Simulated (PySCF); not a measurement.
# Successive ionisation energies of curium

Calculated with PySCF 2.14, two-component X2C-1e (Gaussian nucleus, no Breit or QED terms), each ion in its own even-tempered basis; GMP2 freezes the deep shells of the larger ions and drops the highest virtual spinors; eV.

```json
{"ion": "Cm⁶²⁺", "configuration": "[Ar] 3d10 4s2 4p4", "GHF (spin-free)": "4324.0", "GHF (screened spin-orbit)": "4232.4", "GMP2 (screened spin-orbit)": "4233.3", "NIST": "4239 ± 15", "kind": "theoretical"}
{"ion": "Cm⁶³⁺", "configuration": "[Ar] 3d10 4s2 4p3", "GHF (spin-free)": "4424.2", "GHF (screened spin-orbit)": "4309.0", "GMP2 (screened spin-orbit)": "4310.0", "NIST": "4317 ± 19", "kind": "theoretical"}
{"ion": "Cm⁶⁴⁺", "configuration": "[Ar] 3d10 4s2 4p2", "GHF (spin-free)": "4503.3", "GHF (screened spin-orbit)": "4780.3", "GMP2 (screened spin-orbit)": "4781.9", "NIST": "4791 ± 24", "kind": "theoretical"}
{"ion": "Cm⁶⁵⁺", "configuration": "[Ar] 3d10 4s2 4p1", "GHF (spin-free)": "4579.3", "GHF (screened spin-orbit)": "4869.4", "GMP2 (screened spin-orbit)": "4870.0", "NIST": "4880 ± 30", "kind": "theoretical"}
{"ion": "Cm⁶⁶⁺", "configuration": "[Ar] 3d10 4s2", "GHF (spin-free)": "5087.1", "GHF (screened spin-orbit)": "5085.4", "GMP2 (screened spin-orbit)": "5088.4", "NIST": "5110 ± 40", "kind": "theoretical"}
{"ion": "Cm⁶⁷⁺", "configuration": "[Ar] 3d10 4s1", "GHF (spin-free)": "5173.3", "GHF (screened spin-orbit)": "5171.5", "GMP2 (screened spin-orbit)": "5172.9", "NIST": "5200 ± 40", "kind": "theoretical"}
{"ion": "Cm⁶⁸⁺", "configuration": "[Ar] 3d10", "GHF (spin-free)": "8368.3", "GHF (screened spin-orbit)": "8273.3", "GMP2 (screened spin-orbit)": "8274.7", "NIST": "8270 ± 50", "kind": "theoretical"}
{"ion": "Cm⁶⁹⁺", "configuration": "[Ar] 3d9", "GHF (spin-free)": "8538.2", "GHF (screened spin-orbit)": "8445.7", "GMP2 (screened spin-orbit)": "8447.1", "NIST": "8440 ± 50", "kind": "theoretical"}
{"ion": "Cm⁷⁰⁺", "configuration": "[Ar] 3d8", "GHF (spin-free)": "8721.2", "GHF (screened spin-orbit)": "8627.7", "GMP2 (screened spin-orbit)": "8628.9", "NIST": "8620 ± 60", "kind": "theoretical"}
{"ion": "Cm⁷¹⁺", "configuration": "[Ar] 3d7", "GHF (spin-free)": "8906.0", "GHF (screened spin-orbit)": "8822.0", "GMP2 (screened spin-orbit)": "8822.2", "NIST": "8820 ± 60", "kind": "theoretical"}
{"ion": "Cm⁷²⁺", "configuration": "[Ar] 3d6", "GHF (spin-free)": "9080.3", "GHF (screened spin-orbit)": "9007.1", "GMP2 (screened spin-orbit)": "9006.8", "NIST": "9000 ± 70", "kind": "theoretical"}
{"ion": "Cm⁷³⁺", "configuration": "[Ar] 3d5", "GHF (spin-free)": "9323.1", "GHF (screened spin-orbit)": "9187.0", "GMP2 (screened spin-orbit)": "9186.8", "NIST": "9180 ± 90", "kind": "theoretical"}
```

(1) Where is the largest relative jump?

Results:

(1) From Cm⁶⁷⁺ to Cm⁶⁸⁺: 5172.9 to 8274.7 eV, where the electron removed from [Ar] 3d10 comes from a deeper shell or subshell.
